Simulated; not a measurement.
The numbers below are computed, except where a source is named.
Ba13+, 43 electrons, occupied as [Kr] 4d7.

Code: a radial shooting solver on a logarithmic mesh with Libxc functionals. Model: Dirac Kohn-Sham, PBEsol, spin-unpolarised, spherical densities, finite nucleus; open shells fill j = l - 1/2 first; Fermi nuclear charge, rms radius 4.8378 fm.

Energy parts (hartree):
part                       energy
total                  -8080.4037
kinetic                 8628.3151
electron-nucleus      -19263.9660
Hartree                 2741.6398
exchange-correlation    -186.3926

Orbitals (lengths in bohr, moments of r in powers of bohr; r(90%) holds 90 % of the orbital's charge):
orbital,occ.,eigenvalue (hartree),r(90%),<r^2>,<r^4>
1s1/2,2,-1376.739,0.0461,0.0008890,2.077e-06
2s1/2,2,-225.3420,0.170,0.01415,0.0003458
2p1/2,2,-212.8583,0.151,0.01041,0.0002187
2p3/2,4,-198.8339,0.159,0.01168,0.0002684
3s1/2,2,-54.63841,0.428,0.09702,0.01427
3p1/2,2,-49.40003,0.422,0.09173,0.01337
3p3/2,4,-46.67591,0.439,0.09939,0.01561
3d3/2,4,-37.49136,0.413,0.08195,0.01213
3d5/2,6,-36.90870,0.418,0.08413,0.01273
4s1/2,2,-17.41423,0.938,0.4849,0.3363
4p1/2,2,-15.46376,0.972,0.5126,0.3837
4p3/2,4,-14.84710,1.00,0.5481,0.4374
4d3/2,4,-11.61059,1.09,0.6180,0.5850
4d5/2,3,-11.49649,1.10,0.6299,0.6069
4f5/2,0,-7.75419,1.26,0.7689,1.016
4f7/2,0,-7.73723,1.26,0.7738,1.028
5s1/2,0,-7.90001,1.81,1.877,4.787
5p1/2,0,-7.16778,1.91,2.067,5.839
5p3/2,0,-6.98521,1.95,2.172,6.438
5d3/2,0,-5.79324,2.17,2.635,9.616
5d5/2,0,-5.75859,2.18,2.668,9.856

The highest occupied level is 4d5/2 at -312.84 eV. The electron density at the nucleus is 3.222e+05 e/bohr^3. The density falls to 0.001 e/bohr^3 at r = 1.87 bohr. Summed over all electrons, <r^2> = 10.25 bohr^2, which gives a Langevin (diamagnetic) susceptibility term of -8.12 x 10^-6 cm^3/mol. For comparison, the ionisation energy in NIST's Atomic Spectra Database is 325 eV (theoretical). In exact Kohn-Sham theory the highest level is minus the ionisation energy, but local and semilocal functionals leave it too shallow, through self-interaction and a potential that decays too fast; potentials with the right tail come closer.

Beside tabulated values, note that spin-unpolarised runs miss the spin-polarisation part of the exchange energy of open shells.

The run behind this took 0.16 s of wall time on one thread of Arm Neoverse N1. The host was shared with other jobs.
